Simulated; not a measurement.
Task: Coherent X-ray form factor from a spherical all-electron density. Calculated with a radial shooting solver on a logarithmic mesh with Libxc functionals: Dirac Kohn-Sham, PBE, spin-unpolarised, spherical densities, finite nucleus; Fermi nuclear charge, rms radius of each element as measured or else 0.836 A^(1/3) + 0.57 fm.

sin(theta)/lambda (1/angstrom)  f0 (electrons)
0.05                                    90.371
0.1                                     88.554
0.15                                    85.746
0.2                                     82.225
0.25                                    78.292
0.3                                     74.223
0.4                                     66.453
0.5                                     59.773
0.6                                     54.226
0.8                                     45.526
1                                       38.874
1.25                                    32.482
1.5                                     27.458
2                                       20.046

The species is in the configuration that NIST lists as its ground one. Which atom or ion scatters so?

Result: The einsteinium ion Es8+, [Rn] 5f5. Extrapolating in s^2 from the first two rows gives f0(0) = 91.0, near the electron count 91; among species with that count, the fall with angle is slower the higher Z, and the table is that of Z = 99; from so few rows the species is fixed only to a neighbour or two.

The run behind this took 0.25 s on one thread (processor not recorded).
